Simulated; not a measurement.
The gradient vanishes at this geometry of PbH3 (point group D3h).

```xyz
4

Pb     0.0000     0.0000     0.0000
H      1.7157     0.0000     0.0000
H     -0.8579     1.4858     0.0000
H     -0.8579    -1.4858     0.0000
```
Charge 0, spin multiplicity 2.

Task: A frequency calculation with Hartree-Fock/def2-TZVP with def2 ECPs, unrestricted as run follows. What does it show?

Result: First-order saddle, 881i cm⁻¹. Harmonic wavenumbers (cm⁻¹): 881i, 616, 616, 2041, 2041, 2044. The lowest imaginary mode moves mainly H2, H3, H4. Stepping along it and relaxing lowers the energy by 10.6 kcal/mol: the bonds are kept, in a shape that is pyramidal, angles summing to 328° (that point against this one: H–Pb 1.76 against 1.72 Å; sorted bond angles differing by up to 11°), and the point group is then C3v (minimum). At the final point <S²> = 0.76. Spin–orbit coupling is left out, which matters for heavy atoms.
